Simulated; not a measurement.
Gas-phase electronic energies from the program, PBE0-D4/def2-TZVP geometries. CCSD(T)/CBS is the MP2 limit (def2-TZVPP, def2-QZVPP) plus CCSD(T) − MP2 in def2-TZVPP, frozen cores. Functionals use def2-TZVPP. B3LYP here is the variant with VWN-RPA as its local correlation; programs differ in this. One conformer a species, not always the lowest.

Reaction (redistribution): `CB(S)O[SiH3]` + `[BH2][AlH][CH2][SiH3]` → `CB(S)C[SiH3]` + `[BH2][AlH][O][SiH3]`

`CB(S)O[SiH3]`:

Z-matrix (Å, degrees):
```
C
B 1 1.566
H 1 1.091 2 114.2
H 1 1.095 2 109.7 3 121.9
H 1 1.095 2 109.6 3 -121.8
S 2 1.821 1 117.7 3 0.3
O 2 1.358 1 119.2 3 -179.7
H 6 1.344 2 98.6 1 -179.3
Si 7 1.642 2 142.0 1 -176.4
H 9 1.488 7 111.4 2 -17.8
H 9 1.483 7 108.8 2 102.6
H 9 1.481 7 107.8 2 -137.8
```

`[BH2][AlH][CH2][SiH3]`:

```xyz
12

B     1.962    1.734   -0.502
Al    0.541    0.317   -1.181
C    -0.086   -1.142   -0.034
Si   -1.552   -0.670    1.019
H     1.651    2.745    0.066
H     3.146    1.601   -0.652
H    -0.078    0.424   -2.648
H     0.714   -1.473    0.638
H    -0.378   -1.992   -0.660
H    -2.669   -0.173    0.167
H    -1.181    0.431    1.953
H    -2.070   -1.804    1.833
```

`CB(S)C[SiH3]`:

Cartesian coordinates in Å:
```
C 0.697 1.685 -0.210
B 0.513 0.191 -0.644
S 1.878 -0.799 -1.276
C -0.870 -0.523 -0.539
Si -1.084 -1.282 1.171
H 1.728 1.982 -0.010
H 0.086 1.931 0.663
H 0.329 2.321 -1.026
H 2.861 0.108 -1.146
H -1.693 0.189 -0.659
H -1.005 -1.338 -1.256
H -2.462 -1.823 1.326
H -0.111 -2.386 1.377
H -0.866 -0.256 2.227
```

`[BH2][AlH][O][SiH3]`:

Cartesian coordinates in Å:
```
B 2.357 0.593 0.733
Al 1.074 -0.815 -0.202
O -0.568 -0.433 -0.321
Si -2.105 0.082 -0.353
H 2.574 0.590 1.913
H 2.929 1.454 0.124
H 1.526 -2.212 -0.807
H -2.970 -0.837 0.434
H -2.213 1.448 0.232
H -2.603 0.130 -1.754
```

```csv
level,ΔE (kJ/mol),difference from CCSD(T)/CBS
r2SCAN-D4,-44.1,4.1
PBE0-D4,-41.7,6.5
B3LYP-D4,-46.1,2.1
B2PLYP,-48.4,-0.2
B3LYP,-44.9,3.3
MP2/def2-TZVPP,-53.1,-4.9
SCS-MP2/def2-TZVPP,-53.3,-5.1
MP2/def2-QZVPP,-53.3,-5.1
SCS-MP2/def2-QZVPP,-53.4,-5.2
HF/CBS(def2),-50.8,-2.6
CCSD(T)/CBS,-48.2,0
```

Largest T1 diagnostic among the species: 0.012.

From PBE to PBE0 (25 % exact exchange), in def2-TZVPP and without D4, ΔE moves by −3.1 kJ/mol.

CCSD(T)/CBS has its own doubt, a few kJ/mol and more with outer-core shells, so smaller differences from it don't rank the levels.

Wall-clock times of runs on species here (10 to 14 atoms): PBE0-D4/def2-TZVPP single point (4 runs), 3.2 to 5.5 s each; B3LYP-D4/def2-TZVPP single point (4 runs), 5.5 to 8.5 s each; r2SCAN-D4/def2-TZVPP single point (4 runs), 6 to 7.5 s each; PBE0-D4/def2-TZVP relaxation (4 runs), 21 to 59 s each; PBE0-D4/def2-TZVP vibrational analysis (3 runs), 2.2 to 3.5 min each; CCSD(T)/def2-TZVPP single point (4 runs), 81 s to 15 min each. They ran on 2 to 4 threads of Arm Neoverse V1 or Arm Neoverse V2. The hosts were shared, and the program was a development build.
